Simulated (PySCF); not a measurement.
## At⁺: excitation energy

At⁺ [Xe] 4f14 5d10 6s2 6p4 (3P) → At⁺ [Xe] 4f14 5d10 6s2 6p3 6d1 (5D), as a difference of total energies. Computed with PySCF 2.14 in aug-cc-pVQZ-DK3 (10s9p7d4f2g, 118 functions), with the spin-free X2C one-electron Hamiltonian (Gaussian nucleus). Correlated levels: valence: [Xe] 4f14 5d10 frozen. The calculations carry no spin-orbit coupling.

```csv
method,excitation energy (eV)
UHF,9.189
MP2 (valence),9.653
SCS-MP2 (valence),9.853
CCSD (valence),9.733
CCSD(T) (valence),9.746
```

Problem. How much does correlation contribute at CCSD(T) (valence)?

Solution. 9.746 − (9.189) = 0.557 eV, measured against UHF.

Spin-orbit coupling is strong in these open shells (close to jj coupling). The scalar numbers leave it out and a first-order estimate fails, so it can dominate the gap to the real levels.

The promoted electron is Rydberg-like, and one or two diffuse shells describe it only roughly, which tends to raise the upper state.
